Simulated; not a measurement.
Reactions of `C[O][W]([NH2])(=[O])=[S]`.

Calculated with an electronic-structure code (gas phase, PBE0-D4/def2-TZVP geometries, no zero-point term in ΔE). CBS: MP2 limit from def2 TZ/QZ plus the TZ coupled-cluster correction, frozen cores. This one scheme is used for every species. Functionals use def2-TZVPP. Triplets are unrestricted, without spin–orbit coupling. def2 core potentials past Kr. For W outer-core shells are correlated without core-valence functions, which leaves a few kJ/mol of doubt a bond. One conformer a species, not always the lowest.

```json
{"reaction": "`C[O][W]([NH2])(=[O])=[S]` + `[OH][Al]([OH])[OH]` → `C[O][Al]([OH])[OH]` + `[NH2][W](=[O])([OH])=[S]`", "CCSD(T)/CBS(def2) (kJ/mol)": "?"}
{"reaction": "`C[O][W]([NH2])(=[O])=[S]` + HCl → `[NH2][W](=[O])(=[S])[Cl]` + CH₃OH", "CCSD(T)/CBS(def2) (kJ/mol)": "-22"}
{"reaction": "`C[O][W]([NH2])(=[O])=[S]` + H–F → `[NH2][W](=[O])([F])=[S]` + CH₃OH", "CCSD(T)/CBS(def2) (kJ/mol)": "?"}
{"reaction": "`C[O][W]([NH2])(=[O])=[S]` + `C=C[Si](N)(O)Cl` → `C=C[Si](N)(Cl)OC` + `[NH2][W](=[O])([OH])=[S]`", "CCSD(T)/CBS(def2) (kJ/mol)": "?"}
{"reaction": "`C[O][W]([NH2])(=[O])=[S]` + NH₃ → `[NH2][W]([NH2])(=[O])=[S]` + CH₃OH", "CCSD(T)/CBS(def2) (kJ/mol)": "40"}
{"reaction": "`C[O][W]([NH2])(=[O])=[S]` → `[CH2]` (triplet) + `[NH2][W](=[O])([OH])=[S]`", "CCSD(T)/CBS(def2) (kJ/mol)": "393"}
{"reaction": "`C[O][W]([NH2])(=[O])=[S]` + H₂O → `[NH2][W](=[O])([OH])=[S]` + CH₃OH", "CCSD(T)/CBS(def2) (kJ/mol)": "18"}
{"reaction": "`C[O][W]([NH2])(=[O])=[S]` + CH₄ → `[CH3][W]([NH2])(=[O])=[S]` + CH₃OH", "CCSD(T)/CBS(def2) (kJ/mol)": "114"}
{"reaction": "`C[O][W]([NH2])(=[O])=[S]` + H–F → `C[O][W](=[O])([F])=[S]` + NH₃", "CCSD(T)/CBS(def2) (kJ/mol)": "-41"}
```

Problem. Fill in the missing values. (Best estimate.)

Solution. The calculation gave: `C[O][W]([NH2])(=[O])=[S]` + `[OH][Al]([OH])[OH]` → `C[O][Al]([OH])[OH]` + `[NH2][W](=[O])([OH])=[S]`: +20.8 kJ/mol; `C[O][W]([NH2])(=[O])=[S]` + H–F → `[NH2][W](=[O])([F])=[S]` + CH₃OH: -7.9 kJ/mol; `C[O][W]([NH2])(=[O])=[S]` + `C=C[Si](N)(O)Cl` → `C=C[Si](N)(Cl)OC` + `[NH2][W](=[O])([OH])=[S]`: +10.6 kJ/mol.

Largest T1 diagnostic: 0.022, for `[NH2][W](=[O])([OH])=[S]`.

Wall-clock times of runs on species here (2 to 15 atoms): PBE0-D4/def2-TZVPP single point (18 runs), 0.15 to 7 s each on 2 to 4 threads, plus one NVIDIA H100 GPU for 3 of the runs; PBE0-D4/def2-TZVP vibrational analysis (16 runs), 0.8 s to 3.5 min each on 2 to 4 threads, plus one NVIDIA H100 GPU for one of the runs. They ran on various AMD EPYC, Arm Neoverse and Intel Xeon processors (where recorded). Some hosts and some GPUs were shared, and the program was a development build.
